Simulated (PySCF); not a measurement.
# A series of derivatives of C=CO[SiH3]

Parent skeleton `[CH2:1]=[CH:2][O:3][SiH3:4]`; one hydrogen on atom 1 is replaced by X. Hydrogens on one atom are averaged.

Method: PBE0-D3(BJ)/def2-SVP geometry, GIAO PBE0/pcSseg-1 shieldings, in PySCF 2.14 (one conformer, isolated molecule, no relativistic terms, equivalent nuclei averaged).

References, each an isolated molecule treated in the same way: ¹³C (184.41 ppm), ²⁹Si (351.99 ppm), ¹H (31.27 ppm) against TMS; ¹⁷O (334.56 ppm) against H2O.

Parent (X = H): C1 94.3, C2 158.7, O3 105.5, Si4 -36.8, H(C1) 4.31, H(C2) 6.60, H(Si4) 4.86 ppm. Effects are Δδ = δ(X) − δ(H), positive for deshielding.

Question: Give Δδ (ppm) for X = SCH3, CH3, CF=CF2, SCF3, CHO, cPr, CH2Cl, SO2CH3, N-pyrrolidinyl.

Answer: 
| X | SMILES | C1 | C2 | O3 | Si4 | H(C1) | H(C2) | H(Si4) |
| --- | --- | --- | --- | --- | --- | --- | --- | --- |
| SCH3 | CS/C=C/O[SiH3] | +15.9 | -14.5 | -13.4 | -0.3 | +0.73 | -0.84 | +0.00 |
| CH3 | C/C=C/O[SiH3] | +12.3 | -5.7 | -11.8 | -0.6 | +0.39 | -0.14 | -0.04 |
| CF=CF2 | FC(F)=C(F)/C=C\O[SiH3] | +7.2 | -12.4 | -2.9 | +10.0 | +0.58 | -0.42 | +0.09 |
| SCF3 | FC(F)(F)S/C=C/O[SiH3] | +1.3 | +12.7 | +23.4 | +5.4 | +1.05 | +0.55 | +0.11 |
| CHO | O=C/C=C/O[SiH3] | +21.0 | +8.1 | +21.4 | +18.4 | +1.47 | +1.05 | +0.16 |
| cPr | [SiH3]O/C=C\C1CC1 | +29.2 | -13.4 | -19.1 | +8.0 | -0.36 | -0.36 | +0.06 |
| CH2Cl | [SiH3]O/C=C\CCl | +21.1 | -8.5 | -8.8 | +11.3 | +0.58 | -0.35 | +0.07 |
| SO2CH3 | CS(=O)(=O)/C=C\O[SiH3] | +14.7 | +3.9 | +26.4 | +0.1 | +0.76 | +0.19 | +0.22 |
| N-pyrrolidinyl | [SiH3]O/C=C/N1CCCC1 | +28.3 | -31.0 | -50.2 | -3.7 | +1.55 | -0.82 | -0.04 |

Question: Which position responds most, and to which substituents?

Answer: O3: from -50.2 ppm with N-pyrrolidinyl to +26.4 ppm with SO2CH3.

Experimental scales use liquid or dissolved standards, which lie at an offset from isolated H2O (liquid H2O: subtract about 36 ppm).

Timing: 10 timed runs behind this (PBE0/pcSseg-1 NMR shielding; inputs of 10 to 22 atoms) took 6.1 to 53 s of wall time each (median 23 s), on one thread of various Arm Neoverse processors. The hosts were shared, so the times are rough.
